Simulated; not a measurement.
Reactions of `CN=CNC`.

Program: an electronic-structure code. Geometries: PBE0-D4/def2-TZVP. ΔE: electronic, gas phase. CCSD(T)/CBS adds triple-zeta CCSD(T) − MP2 to the extrapolated MP2 energy (def2 sets, frozen cores). This one scheme is used for every species. Double bonds are as drawn, so ΔE can hold a change between cis and trans. Functionals use def2-TZVPP. def2 core potentials past Kr. For As, Ge, Se, Sn outer-core shells are correlated without core-valence functions, which leaves a few kJ/mol of doubt a bond. Scalar relativity is left out up to krypton. Each species was taken in one conformer, which may not be the lowest.

```
                                                  reaction  HF/CBS(def2) (kJ/mol)  ωB97X-V (kJ/mol)  MP2/CBS(def2) (kJ/mol)  CCSD(T)/CBS(def2) (kJ/mol)
       `C/N=C/NC` + `NC(O)(O)F` → `COC(N)(O)F` + `C/N=C\N`                     30                28                      33                          30
                     `C/N=C/NC` + NH₃ → `C/N=C\N` + CH₃NH₂                     22                25                      29                          27
`C/N=C/NC` + `[NH2][GeH2][F]` → `C[NH][GeH2][F]` + `CNC=N`                     23                24                      25                          23
   `C/N=C/NC` + `O[AsH][SiH3]` → `CO[AsH][SiH3]` + `CNC=N`                     30                33                      38                          34
    `C/N=C/NC` + `[SeH][SnH3]` → `C[Se][SnH3]` + `C/N=C\N`                      4                -3                     -13                          -9
                     `C/N=C/NC` + H₂O → `C/N=C/O` + CH₃NH₂                     10                19                      33                          26
```

Largest T1 diagnostic: 0.013, for `C/N=C/O`.

Wall-clock times of runs on species here (3 to 13 atoms): PBE0-D4/def2-TZVPP single point (15 runs), 0.2 to 8 s each; PBE0-D4/def2-TZVP vibrational analysis (14 runs), 0.8 s to 13 min each. They ran on 2 to 4 threads of various AMD EPYC, Arm Neoverse and Intel Xeon processors (where recorded). Some hosts were shared with other jobs. The program was a development build.
